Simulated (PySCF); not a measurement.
## What settings do to a single point of [Cm(NH3)2]3+

The sound run of [Cm(NH3)2]3+ (octet; a saddle point, relaxed within its symmetry) uses PySCF 2.14.0, UKS PBE0, Cm Stuttgart RSC 1997 with ECP60, N def2-SVP, H def2-SVP; non-relativistic Hamiltonian with scalar-relativistic core potentials where named; density fitting; no spin-orbit coupling, grid (50, 194), threshold 1e-8 Eh and 55 cycles, at the relaxed geometry:

```xyz
9

Cm    1.1174    0.6969    0.0004
N    -0.0201   -0.1958    1.9149
H     0.3595    0.1338    2.8258
H    -1.0324    0.0297    1.9925
H    -0.0009   -1.2303    2.0190
N    -0.0166   -0.1966   -1.9140
H     0.6042   -0.6676   -2.6043
H    -0.7507   -0.9104   -1.7363
H    -0.5129    0.5075   -2.4979
```

There Cm1 has a Mulliken charge of 2.00 e and the dipole about the centre of mass is 5.36 D. Each run below changes one thing and starts from free metal ions and neutral atoms unless it says otherwise; with 55 cycles, smearing, a level shift and second-order steps follow where DIIS fails, and their cycles count. Energy shifts count from the sound run. On f atoms grids over 110 angular points are at least (60, 302).

| change | outcome | cycles | energy shift (eV) | largest force component (eV/Å) | charge on Cm1 (e) | dipole about the centre of mass (D) |
| --- | --- | --- | --- | --- | --- | --- |
| spin (2S) set to 8, limit 97 cycles | refused | – | – | – | – | – |

Problem. One further run converged with energy shift (eV) -5.47, largest force component (eV/Å) 1.41, charge on Cm1 (e) 1.99, dipole about the centre of mass (D) 5.39. Which change was it?
A. grid (15, 26)
B. threshold 0.0001
C. start from a density of up to 30 smeared cycles (not counted)

Solution. A.

Problem. And the other changes listed?

Solution. 
| change | outcome | cycles | energy shift (eV) | largest force component (eV/Å) | charge on Cm1 (e) | dipole about the centre of mass (D) |
| --- | --- | --- | --- | --- | --- | --- |
| start from a density of up to 30 smeared cycles (not counted) | converged | 7 | 0.0000 | 0.01 | 2.00 | 5.36 |
| threshold 0.0001 | converged | 5 | 0.0018 | 0.05 | 1.99 | 5.40 |

Unsound on purpose, so not properties of the compound: grid (15, 26).

Started from ions, an open shell can land on another state than the sound run's, and that then enters the shifts.

Forces carry noise of the integration grid, about 0.01 to 0.03 eV/Å.

Open shells may have lower solutions than the one found.

Timing: 5 of the runs behind this (PySCF; inputs of 9 atoms) needed 4.7 s to 5.5 min of wall time each (median 8.7 s), on 4 threads of Intel Xeon 6975P-C (Granite Rapids). The hosts were shared with other jobs, which can slow a run.
